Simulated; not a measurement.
Reactions of `C=[C]([AlH2])SC`.

Gas-phase electronic energies from the program, PBE0-D4/def2-TZVP geometries. CBS: MP2 limit from def2 TZ/QZ plus the TZ coupled-cluster correction, frozen cores. Elements past krypton have def2 core potentials. For Sn outer-core shells are correlated without core-valence functions, which leaves a few kJ/mol of doubt a bond. One conformer a species, not always the lowest. Close contacts that the SMILES don't draw, and that count in the energies: Al···F 2.08 Å in `C=C(F)[SiH2][O][AlH2]`.

| reaction | CCSD(T)/CBS(def2) (kJ/mol) |
| --- | --- |
| `C=[C]([AlH2])SC` + `O[SiH2][AlH2]` → `[AlH2][O][SiH2][AlH2]` + `C=CSC` | -147 |
| `C=[C]([AlH2])SC` + `CN[SiH](O)O` → `CN(C)[SiH](O)O` + `C=[C]([AlH2])S` | 21 |
| `C=[C]([AlH2])SC` + `C[SiH2]N` → `C[SiH2][NH][AlH2]` + `C=CSC` | -97 |
| `C=[C]([AlH2])SC` + `OC[SiH2][SiH3]` → `[AlH2][O]C[SiH2][SiH3]` + `C=CSC` | -127 |
| `C=[C]([AlH2])SC` + `O[SiH2]O[SiH](O)O` → `CO[SiH2]O[SiH](O)O` + `C=[C]([AlH2])S` | 48 |
| `C=[C]([AlH2])SC` + `C=C(F)[SiH2]O` → `C=C(F)[SiH2][O][AlH2]` + `C=CSC` | ? |
| `C=[C]([AlH2])SC` + `[CH3][SnH2][CH3]` → `[CH3][SnH2][CH2][AlH2]` + `C=CSC` | ? |

Question: Fill in the missing values. (An estimate is asked.)

Answer: Computed: `C=[C]([AlH2])SC` + `C=C(F)[SiH2]O` → `C=C(F)[SiH2][O][AlH2]` + `C=CSC`: -172.4 kJ/mol; `C=[C]([AlH2])SC` + `[CH3][SnH2][CH3]` → `[CH3][SnH2][CH2][AlH2]` + `C=CSC`: -2.6 kJ/mol.

Largest T1 diagnostic: 0.014, for `[AlH2][O]C[SiH2][SiH3]`.

Wall-clock times of runs on species here (8 to 15 atoms): PBE0-D4/def2-TZVP relaxation (17 runs), 6.5 s to 4.3 min each on 2 to 4 threads, plus one NVIDIA H100 GPU for 3 of the runs; PBE0-D4/def2-TZVP vibrational analysis (7 runs), 62 s to 3.4 min each on 2 to 4 threads. They ran on various AMD EPYC, Arm Neoverse and Intel Xeon processors (where recorded). Some hosts and some GPUs were shared, so the times are rough. The program was a development build.
